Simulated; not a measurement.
Reaction (germylene formation by 1,1-elimination): `[OH][GeH2][CH2][SiH](O)F` → `[GeH2]` + `OC[SiH](O)F`

Computed with an electronic-structure code on PBE0-D4/def2-TZVP structures; ΔE is electronic, products minus reactants. CBS: MP2 limit from def2 TZ/QZ plus the TZ coupled-cluster correction, frozen cores. Functionals use def2-TZVPP. For Ge outer-core shells are correlated without core-valence functions, which leaves a few kJ/mol of doubt a bond. Scalar relativity is left out up to krypton. Each species was taken in one conformer, which may not be the lowest.

| level | ΔE (eV) |
| --- | --- |
| B2PLYP | 3.26 |
| CCSD/CBS(def2) | 3.35 |

What does CCSD(T)/CBS give? (Best estimate.)

The calculation gave: +3.42 eV. The listed levels differ from it by -0.16, -0.07 eV.

Largest T1 diagnostic among the species: 0.012.

From PBE to PBE0 (25 % exact exchange), in def2-TZVPP and without D4, ΔE moves by +0.16 eV. The D4 term adds +0.18 eV with B3LYP and +0.10 eV with PBE0; it sums over pairs of atoms, weighted by their polarisabilities, and B3LYP, whose exchange is more repulsive, gets the larger term. In def2-TZVPP, CCSD(T) changes the Hartree–Fock value by +0.45 eV (the triples alone add +0.07 eV) and MP2 changes it by +0.73 eV.

B3LYP here is the variant with VWN-RPA as its local correlation; programs differ in this.

CCSD(T)/CBS has its own doubt, a few kJ/mol and more with outer-core shells, so smaller differences from it don't rank the levels.

Wall-clock times of runs on species here (3 to 13 atoms): PBE0-D4/def2-TZVPP single point (3 runs), 0.55 to 3.3 s each on 2 to 4 threads, plus one NVIDIA H100 GPU for one of the runs; PBE0-D4/def2-TZVP vibrational analysis (2 runs), 3 to 91 s each on 2 to 4 threads. They ran on AMD EPYC 7R13 or Arm Neoverse V1 (where recorded). Some hosts and some GPUs were shared, and the program was a development build.
